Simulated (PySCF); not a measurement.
# Finite-field polarisability of F²⁺ (fluorine, charge +2)

[He] 2s2 2p3, high-spin 4S determinant. Computed with PySCF 2.14 in ANO-RCC-VTZP, with the spin-free X2C one-electron Hamiltonian (Gaussian nucleus). Frozen: 1s2. Energy changes in a uniform field (μhartree):

```
axis  F (au)        HF       MP2      CCSD   CCSD(T)
   x   0.013  -107.030  -103.025  -102.895  -102.879
   x   0.026  -428.104  -412.101  -411.582  -411.521
```

(1) Derive α along x at CCSD(T) from the two fields.

(2) And the mean polarisability at each level?

The basis has no added diffuse functions, which lowers α.

## Answers

(1) With ΔE = −αF²/2 − γF⁴/24, α = −(16 ΔE(F) − ΔE(2F))/(6F²) = 1.218 bohr³.

(2) HF 1.267, MP2 1.219, CCSD 1.218, CCSD(T) 1.218 bohr³.
